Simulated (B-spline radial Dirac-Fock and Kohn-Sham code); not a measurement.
## M4 emission of Db³⁺

System: Db³⁺, 1s2 2s2 2p6 3s2 3p6 3d10 4s2 4p6 4d10 4f14 5s2 5p6 5d10 5f14 6s2 6p6 6d2 (predicted ground configuration).

Model: independent-particle rates on relativistic LDA orbitals of the hole state (multipoles up to L = 3, Coulomb Auger matrix elements, transition energies from Dirac-Fock). Program: a B-spline atomic structure program.

```
       line  multipole  energy (eV)  width (meV)  share (%)
Mζ2 (M4-N2)         E1       3346.0         17.4       3.96
      M4-N3         E1       3847.3         1.24      0.281
 Mβ (M4-N6)         E1       4729.8          366       83.1
      M4-O2         E1       5002.6         4.41       1.00
      M4-O3         E1       5135.6        0.318     0.0721
      M4-P2         E1       5426.0        0.816      0.185
      M4-O6         E1       5456.7         49.9       11.3
```

The listed lines hold 99.9 % of the radiative rate. The radiative width is 0.441 eV in the length form and 0.444 eV in the velocity form; the two differ because the transition energies are not eigenvalue differences of the potential that gave the orbitals.

Values without a named source are computed, but for edge energies of neutral atoms, which are taken from tables.
